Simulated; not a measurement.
Cartesian coordinates in Å:
```
C -2.184 -0.238 -0.635
In -0.105 -0.474 -0.178
C 1.095 -1.048 1.502
Cl 1.147 -0.763 -2.217
Se 0.665 2.434 -0.291
H -2.702 0.306 0.156
H -2.284 0.302 -1.576
H -2.649 -1.219 -0.747
H 2.144 -0.862 1.270
H 0.968 -2.113 1.702
H 0.814 -0.491 2.396
H 1.996 2.136 0.254
H 1.096 2.030 -1.638
```

Total charge 0; spin multiplicity 1. In: def2 effective core potential.

List the ωB97M-V/def2-TZVPP orbital energies in eV. (Best estimate.)

The program gave: Occupied: -12369.42, -2770.31, -1589.71, -1424.47, -1424.45, -1424.40, -281.09, -281.06, -260.69, -219.16, -198.13, -198.06, -198.04, -162.11, -162.02, -161.85, -130.87, -87.31, -87.13, -86.98, -62.03, -62.00, -61.86, -61.79, -61.77, -24.44, -24.05, -23.79, -23.72, -23.65, -23.58, -22.97, -21.45, -21.40, -14.91, -13.78, -13.70, -13.60, -13.54, -13.48, -13.19, -10.79, -10.56, -10.34, -9.89, -9.47. Lowest empty: 1.08, 1.22, 1.30, 1.74, 1.84, 2.05, 3.14, 3.93.

Wall-clock times of runs on this molecule (13 atoms): B97M-V/def2-TZVPP single point, 20 s; wB97M-V/def2-TZVPP single point, 30 s. They ran on 4 threads of Arm Neoverse V1. The hosts were shared, so the times are rough. The program was a development build.
